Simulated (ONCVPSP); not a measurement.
## An odd input for ONCVPSP 4.0.1 (Se (Z = 34))

Command:

```bash
oncvpsp.x < Se.dat > Se.out
```

Input:

```
# ATOM AND REFERENCE CONFIGURATION
# atsym  z   nc   nv     iexc    psfile
  Se 34.00    6    2        4      upf
#
#   n    l    f
    1    0    2.00
    2    0    2.00
    2    1    6.00
    3    0    2.00
    3    1    6.00
    3    2   10.00
    4    0    2.00
    4    1    1.00
#
# PSEUDOPOTENTIAL AND OPTIMIZATION
# lmax
    2
#
#   l,   rc,      ep,       ncon, nbas, qcut
    0    1.35    0.00    3    7    5.10
    1    1.35    0.00    5    3    7.20
    2    1.30    0.13    5    8    8.50
#
# LOCAL POTENTIAL
# lloc, lpopt,  rc(5),   dvloc0
    4    3    1.25    0.00
#
# VANDERBILT-KLEINMAN-BYLANDER PROJECTORs
# l, nproj, debl
    0    2    0.70
    1    2    2.50
    2    2    3.80
#
# MODEL CORE CHARGE
# icmod, fcfact, rcfact
    1    0.30    0.00
#
# LOG DERIVATIVE ANALYSIS
# epsh1, epsh2, depsh
   -3.00    5.00    0.02
#
# OUTPUT GRID
# rlmax, drl
    6.00    0.01
#
# TEST CONFIGURATIONS
# ncnf
    4
# nvcnf
#   n    l    f
    2
    4    0    2.00
    4    1    4.00
#
    2
    4    0    2.00
    4    1    3.00
#
    2
    4    0    2.00
    4    1    2.00
#
    2
    4    0    1.00
    4    1    5.00
#
```

This is an input that runs to its end, with one change: nbas of l = 1 set to 3. The unchanged file is no sound one. Note: ghosts flagged at negative energy: p at -161.4 eV, d at -63.8 eV; GHOST(+) flagged for s at 87.4 eV. A true bound ghost makes a file unfit for plane-wave use.

Problem. How does the run end?

Solution. The program refuses the input: "test_data: must have ncon+3 <= nbas <= ncon+5, l= 1".

```
ONCVPSP  (Optimized Norm-Conservinng Vanderbilt PSeudopotential)
scalar-relativistic version 4.0.1

test_data: must have ncon+3 <= nbas <= ncon+5, l=   1
 for nproj=2
ERROR: test_data found   1 ERROR; stopping
```
